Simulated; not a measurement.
Ionisation of the bohrium ion Bh2+, [Rn] 5f14 6d4 7s1, to [Rn] 5f14 6d4 as the strength of local exchange is varied. All-electron calculation, scalar-relativistic Kohn-Sham, Slater X-alpha exchange (alpha = 2/3 is LDA exchange), no correlation, spin-polarised, spherical densities, finite nucleus; open shells are filled with parallel spins first (spin-orbit coupling, left out, can overturn this in heavy ions); Fermi nuclear charge, rms radius 5.97 fm (estimated from 0.836 A^(1/3) + 0.57 fm). Program: a radial shooting solver on a logarithmic mesh with Libxc functionals.

alpha  E(Bh2+) (hartree)  exchange (hartree)  IE (eV)  -e of the level emptied (eV)  <r> of it (bohr)
0.658        -41439.9513           -585.9165   27.349                   23.268 (7s)             2.564
0.667        -41448.0577           -594.0511   27.461                   23.378 (7s)             2.560
0.678        -41457.9678           -603.9979   27.598                   23.514 (7s)             2.555
0.852        -41615.0549           -761.9828   29.800                   25.700 (7s)             2.479
0.906        -41663.9313           -811.2590   30.498                   26.397 (7s)             2.456
0.987        -41737.3571           -885.3921   31.559                   27.457 (7s)             2.423

NIST Atomic Spectra Database: 26.7 +/- 0.5 eV (semi-empirical). The central value is not met in this range of alpha. Open shells are spherical and high-spin; term and fine-structure splittings are not resolved. Spin-orbit splitting is averaged out at the scalar-relativistic level.

Time and hardware: 12 timed runs behind this took 0.44 to 0.46 s of wall time each (median 0.44 s), on one thread (processor not recorded).
